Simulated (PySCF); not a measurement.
C₂H₉AlClN (SMILES CNC.[AlH2][Cl]), singlet, geometry from GFN2-xTB (such geometries of metal compounds can be far from the true shape); PBE0/6-31G, polarisability by finite fields in PySCF.

PySCF was given this input:
```python
from pyscf import gto, scf, dft

mol = gto.M(
    atom='''
Al   -0.47371196   -0.77013455   -0.54030906
H     0.57268621   -1.91376648   -0.40828582
H    -1.95176524   -1.08915128   -0.16862574
Cl   -0.18453112    0.59829782   -2.02664434
C     1.38545896    0.71558661    1.17702625
N     0.00639818    0.24024414    1.20608605
C    -0.23362360   -0.65845707    2.32862288
H     1.68175779    1.17133757    2.12642065
H     2.03823102   -0.13209520    0.96667918
H     1.50082951    1.44098103    0.37289856
H    -0.61224954    1.04516762    1.30690055
H    -0.02559240   -0.18115368    3.29035190
H     0.40476702   -1.53304539    2.21384604
H    -1.26917915   -0.99207397    2.30028901
''',
    basis='6-31g',
    verbose=4,
)

mf = dft.RKS(mol)
mf.xc = 'pbe0'
mf.conv_tol = 1e-11
mf.kernel()
h0, z, done = mf.get_hcore(), mol.intor('int1e_r')[2], []
def energy(F):
    f = mf.copy()
    f.scf_summary = {}
    f.get_hcore = lambda *a: h0 + F * z
    e = f.kernel(mf.make_rdm1())
    done.append(f.converged)
    return e
F = 0.005
alpha = -(energy(F) + energy(-F) - 2 * mf.e_tot) / F**2
print('alpha_zz =', alpha)
```

The log (banner, timings and long lists left out):

```
PySCF version 2.14.0

[INPUT] verbose = 4
[INPUT] num. atoms = 14
[INPUT] num. electrons = 58
[INPUT] charge = 0
[INPUT] spin (= nelec alpha-beta = 2S) = 0
[INPUT] symmetry False subgroup None
[INPUT] Mole.unit = angstrom
[INPUT] Symbol           X                Y                Z      unit          X                Y                Z       unit  Magmom
[INPUT]  1 Al    -0.473711960000  -0.770134550000  -0.540309060000 AA   -0.895185866331  -1.455343378565  -1.021036146021 Bohr   0.0
[INPUT]  2 H      0.572686210000  -1.913766480000  -0.408285820000 AA    1.082220092215  -3.616494513573  -0.771548380343 Bohr   0.0
[INPUT]  3 H     -1.951765240000  -1.089151280000  -0.168625740000 AA   -3.688301763046  -2.058197627419  -0.318656466152 Bohr   0.0
[INPUT]  4 Cl    -0.184531120000   0.598297820000  -2.026644340000 AA   -0.348713278259   1.130619020724  -3.829802754500 Bohr   0.0
[INPUT]  5 C      1.385458960000   0.715586610000   1.177026250000 AA    2.618137991225   1.352262711306   2.224257253924 Bohr   0.0
[INPUT]  6 N      0.006398180000   0.240244140000   1.206086050000 AA    0.012090807896   0.453995627632   2.279172317158 Bohr   0.0
[INPUT]  7 C     -0.233623600000  -0.658457070000   2.328622880000 AA   -0.441484620235  -1.244303527084   4.400459490596 Bohr   0.0
[INPUT]  8 H      1.681757790000   1.171337570000   2.126420650000 AA    3.178061630954   2.213507206714   4.018352654120 Bohr   0.0
[INPUT]  9 H      2.038231020000  -0.132095200000   0.966679180000 AA    3.851698406393  -0.249623750370   1.826758900519 Bohr   0.0
[INPUT] 10 H      1.500829510000   1.440981030000   0.372898560000 AA    2.836156733565   2.723059497394   0.704676150645 Bohr   0.0
[INPUT] 11 H     -0.612249540000   1.045167620000   1.306900550000 AA   -1.156983950491   1.975080556063   2.469684111543 Bohr   0.0
[INPUT] 12 H     -0.025592400000  -0.181153680000   3.290351900000 AA   -0.048362626870  -0.342330841657   6.217863944442 Bohr   0.0
[INPUT] 13 H      0.404767020000  -1.533045390000   2.213846040000 AA    0.764898812056  -2.897035923627   4.183562697553 Bohr   0.0
[INPUT] 14 H     -1.269179150000  -0.992073970000   2.300289010000 AA   -2.398400996508  -1.874748098610   4.346916236247 Bohr   0.0

nuclear repulsion = 293.860901720586
number of shells = 47
number of NR pGTOs = 194
number of NR cGTOs = 71
basis = 6-31g
ecp = {}

******** <class 'pyscf.dft.rks.RKS'> ********
method = RKS
initial guess = minao
damping factor = 0
level_shift factor = 0
DIIS = <class 'pyscf.scf.diis.CDIIS'>
diis_start_cycle = 1
diis_space = 8
diis_damp = 0
SCF conv_tol = 1e-11
SCF conv_tol_grad = None
SCF max_cycles = 50
direct_scf = True
direct_scf_tol = 1e-13
XC library pyscf.dft.libxc version 7.1.2
    S. Lehtola, C. Steigemann, M. J. T. Oliveira, and M. A. L. Marques,  SoftwareX 7, 1–5 (2018)
XC functionals = pbe0
    C. Adamo and V. Barone,  J. Chem. Phys. 110, 6158 (1999)
    M. Ernzerhof and G. E. Scuseria,  J. Chem. Phys. 110, 5029 (1999)
radial grids:
    Treutler-Ahlrichs [JCP 102, 346 (1995); DOI:10.1063/1.469408] (M4) radial grids

becke partition: Becke, JCP 88, 2547 (1988); DOI:10.1063/1.454033
pruning grids: <function nwchem_prune>
grids dens level: 3
symmetrized grids: False
atomic radii adjust function: <function treutler_atomic_radii_adjust>
small_rho_cutoff = 0
Set gradient conv threshold to 3.16228e-06
Initial guess from minao.
tot grids = 168472
init E= -838.813280390374
  HOMO = -0.316939138903039  LUMO = -0.016010620487338  gap/eV = 8.18868
cycle= 1 E= -838.511713702849  delta_E= 0.302  |g|= 0.296  |ddm|= 3.07
  HOMO = -0.236270962503326  LUMO = 0.0252757886759467  gap/eV = 7.11705
cycle= 2 E= -838.523202949647  delta_E= -0.0115  |g|= 0.252  |ddm|= 0.836
  HOMO = -0.268945647279663  LUMO = 0.0256384049206266  gap/eV = 8.01604
cycle= 3 E= -838.54223528533  delta_E= -0.019  |g|= 0.0275  |ddm|= 0.375
  HOMO = -0.273593633624625  LUMO = 0.0252503146562411  gap/eV = 8.13196
cycle= 4 E= -838.542441876406  delta_E= -0.000207  |g|= 0.0122  |ddm|= 0.0457
  HOMO = -0.273444662008656  LUMO = 0.0257659570396325  gap/eV = 8.14194
cycle= 5 E= -838.542471671791  delta_E= -2.98e-05  |g|= 0.00322  |ddm|= 0.0117
  HOMO = -0.273227876414972  LUMO = 0.0256878003616754  gap/eV = 8.13391
cycle= 6 E= -838.542474425843  delta_E= -2.75e-06  |g|= 0.000228  |ddm|= 0.00413
  HOMO = -0.273204226481057  LUMO = 0.0257095565517029  gap/eV = 8.13386
cycle= 7 E= -838.542474443613  delta_E= -1.78e-08  |g|= 6.93e-05  |ddm|= 0.000455
  HOMO = -0.273206044652411  LUMO = 0.0257066092966853  gap/eV = 8.13383
cycle= 8 E= -838.542474444921  delta_E= -1.31e-09  |g|= 2.21e-05  |ddm|= 9.45e-05
  HOMO = -0.273207200859913  LUMO = 0.0257064438378434  gap/eV = 8.13385
cycle= 9 E= -838.542474445054  delta_E= -1.32e-10  |g|= 2.24e-06  |ddm|= 2.51e-05
  HOMO = -0.273206991272874  LUMO = 0.0257066886669854  gap/eV = 8.13386
cycle= 10 E= -838.542474445054  delta_E= -9.09e-13  |g|= 4.39e-07  |ddm|= 5.22e-06
  HOMO = -0.273206969704771  LUMO = 0.0257066652664155  gap/eV = 8.13385
Extra cycle  E= -838.542474445058  delta_E= -3.18e-12  |g|= 3.67e-07  |ddm|= 1.2e-06
converged SCF energy = -838.542474445058

******** <class 'pyscf.dft.rks.RKS'> ********
method = RKS
initial guess = minao
damping factor = 0
level_shift factor = 0
DIIS = <class 'pyscf.scf.diis.CDIIS'>
diis_start_cycle = 1
diis_space = 8
diis_damp = 0
SCF conv_tol = 1e-11
SCF conv_tol_grad = None
SCF max_cycles = 50
direct_scf = True
direct_scf_tol = 1e-13
XC library pyscf.dft.libxc version 7.1.2
    S. Lehtola, C. Steigemann, M. J. T. Oliveira, and M. A. L. Marques,  SoftwareX 7, 1–5 (2018)
XC functionals = pbe0
    C. Adamo and V. Barone,  J. Chem. Phys. 110, 6158 (1999)
    M. Ernzerhof and G. E. Scuseria,  J. Chem. Phys. 110, 5029 (1999)
radial grids:
    Treutler-Ahlrichs [JCP 102, 346 (1995); DOI:10.1063/1.469408] (M4) radial grids

becke partition: Becke, JCP 88, 2547 (1988); DOI:10.1063/1.454033
pruning grids: <function nwchem_prune>
grids dens level: 3
symmetrized grids: False
atomic radii adjust function: <function treutler_atomic_radii_adjust>
small_rho_cutoff = 0
Overwritten attributes  get_hcore  of <class 'pyscf.dft.rks.RKS'>
Set gradient conv threshold to 3.16228e-06
init E= -838.554836518332
  HOMO = -0.280582487988762  LUMO = 0.0232782306077468  gap/eV = 8.26847
cycle= 1 E= -838.555546745381  delta_E= -0.00071  |g|= 0.0121  |ddm|= 0.152
  HOMO = -0.278121364507996  LUMO = 0.0246550492764526  gap/eV = 8.23897
cycle= 2 E= -838.555572477218  delta_E= -2.57e-05  |g|= 0.00988  |ddm|= 0.039
  HOMO = -0.2787496972624  LUMO = 0.0244853352719785  gap/eV = 8.25145
cycle= 3 E= -838.555604093419  delta_E= -3.16e-05  |g|= 0.00125  |ddm|= 0.0159
  HOMO = -0.278793769552079  LUMO = 0.0244050544151715  gap/eV = 8.25046
cycle= 4 E= -838.555604553899  delta_E= -4.6e-07  |g|= 0.000294  |ddm|= 0.00201
  HOMO = -0.278775771937437  LUMO = 0.0244261222013602  gap/eV = 8.25054
cycle= 5 E= -838.555604574201  delta_E= -2.03e-08  |g|= 0.00011  |ddm|= 0.000388
  HOMO = -0.278773574065725  LUMO = 0.0244272320437815  gap/eV = 8.25051
cycle= 6 E= -838.555604576903  delta_E= -2.7e-09  |g|= 2.25e-05  |ddm|= 0.000113
  HOMO = -0.278774644398356  LUMO = 0.0244264040908222  gap/eV = 8.25052
cycle= 7 E= -838.555604577021  delta_E= -1.18e-10  |g|= 6.79e-06  |ddm|= 2.71e-05
  HOMO = -0.278774854708677  LUMO = 0.0244260523392079  gap/eV = 8.25052
cycle= 8 E= -838.555604577034  delta_E= -1.3e-11  |g|= 6.31e-07  |ddm|= 9.34e-06
  HOMO = -0.278774728807691  LUMO = 0.024426155640056  gap/eV = 8.25052
cycle= 9 E= -838.55560457703  delta_E= 3.64e-12  |g|= 1.14e-07  |ddm|= 1.35e-06
  HOMO = -0.278774731682609  LUMO = 0.0244261492947055  gap/eV = 8.25052
Extra cycle  E= -838.555604577025  delta_E= 5.23e-12  |g|= 1.16e-07  |ddm|= 2.29e-07
converged SCF energy = -838.555604577025

******** <class 'pyscf.dft.rks.RKS'> ********
method = RKS
initial guess = minao
damping factor = 0
level_shift factor = 0
DIIS = <class 'pyscf.scf.diis.CDIIS'>
diis_start_cycle = 1
diis_space = 8
diis_damp = 0
SCF conv_tol = 1e-11
SCF conv_tol_grad = None
SCF max_cycles = 50
direct_scf = True
direct_scf_tol = 1e-13
XC library pyscf.dft.libxc version 7.1.2
    S. Lehtola, C. Steigemann, M. J. T. Oliveira, and M. A. L. Marques,  SoftwareX 7, 1–5 (2018)
XC functionals = pbe0
    C. Adamo and V. Barone,  J. Chem. Phys. 110, 6158 (1999)
    M. Ernzerhof and G. E. Scuseria,  J. Chem. Phys. 110, 5029 (1999)
radial grids:
    Treutler-Ahlrichs [JCP 102, 346 (1995); DOI:10.1063/1.469408] (M4) radial grids

becke partition: Becke, JCP 88, 2547 (1988); DOI:10.1063/1.454033
pruning grids: <function nwchem_prune>
grids dens level: 3
symmetrized grids: False
atomic radii adjust function: <function treutler_atomic_radii_adjust>
small_rho_cutoff = 0
Set gradient conv threshold to 3.16228e-06
init E= -838.530112371784
  HOMO = -0.263926867311792  LUMO = 0.0205345827856471  gap/eV = 7.74059
cycle= 1 E= -838.53082350059  delta_E= -0.000711  |g|= 0.0127  |ddm|= 0.157
  HOMO = -0.268147150677702  LUMO = 0.0214827532537554  gap/eV = 7.88123
cycle= 2 E= -838.53084829812  delta_E= -2.48e-05  |g|= 0.0107  |ddm|= 0.042
  HOMO = -0.26700803156693  LUMO = 0.0213787223539632  gap/eV = 7.84740
cycle= 3 E= -838.530885502228  delta_E= -3.72e-05  |g|= 0.00122  |ddm|= 0.0176
  HOMO = -0.266965166772004  LUMO = 0.0214121761164858  gap/eV = 7.84715
cycle= 4 E= -838.530885966361  delta_E= -4.64e-07  |g|= 0.000223  |ddm|= 0.00206
  HOMO = -0.26698403141984  LUMO = 0.0213874764172968  gap/eV = 7.84699
cycle= 5 E= -838.530885979372  delta_E= -1.3e-08  |g|= 8.58e-05  |ddm|= 0.000343
  HOMO = -0.26698325206641  LUMO = 0.0213904918613943  gap/eV = 7.84705
cycle= 6 E= -838.530885981215  delta_E= -1.84e-09  |g|= 1.91e-05  |ddm|= 0.000103
  HOMO = -0.266982526863144  LUMO = 0.0213906945089024  gap/eV = 7.84704
cycle= 7 E= -838.530885981283  delta_E= -6.78e-11  |g|= 7.5e-06  |ddm|= 2.19e-05
  HOMO = -0.26698255290568  LUMO = 0.0213911272147767  gap/eV = 7.84705
cycle= 8 E= -838.530885981302  delta_E= -1.96e-11  |g|= 6.84e-07  |ddm|= 8.82e-06
  HOMO = -0.266982671107094  LUMO = 0.0213911015701236  gap/eV = 7.84705
cycle= 9 E= -838.530885981295  delta_E= 7.05e-12  |g|= 1.11e-07  |ddm|= 1.44e-06
  HOMO = -0.266982664951475  LUMO = 0.0213911054928797  gap/eV = 7.84705
Extra cycle  E= -838.530885981298  delta_E= -2.5e-12  |g|= 1.12e-07  |ddm|= 2.29e-07
converged SCF energy = -838.530885981298
alpha_zz = 61.66672830659081
```
